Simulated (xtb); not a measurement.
Al2Br4Cl2, charge +1, doublet, at a GFN2-xTB geometry of the parent state (such geometries of metal compounds can be far from the true shape) (a state made from the parent by changing its charge; the spin is typed, not shown lowest).

Here is a job for xtb.
```
$ xtb mol.xyz --gfn 0 --chrg 1 --uhf 1 --json

# file mol.xyz
8

Al     1.57595536     0.00517341     0.00804786
Al    -1.57595536    -0.00517341    -0.00804786
Cl    -0.00501825     1.56010127    -0.02019171
Br     2.60933037    -0.00076430     2.00133907
Br     2.62957257     0.01796212    -1.97458581
Cl     0.00501825    -1.56010127     0.02019171
Br    -2.62979808     0.05214538     1.97367844
Br    -2.60910486    -0.06934319    -2.00043169
```

### Question
Predict the total energy from xtb 6.7.1 with GFN0-xTB.

### Answer
-24.254810 Ha

### Question
Estimate the partial charges in atom order that GFN0-xTB returns for this input.

### Answer
Al1 0.40, Al2 0.40, Cl3 0.12, Br4 -0.01, Br5 -0.01, Cl6 0.12, Br7 -0.01, Br8 -0.01
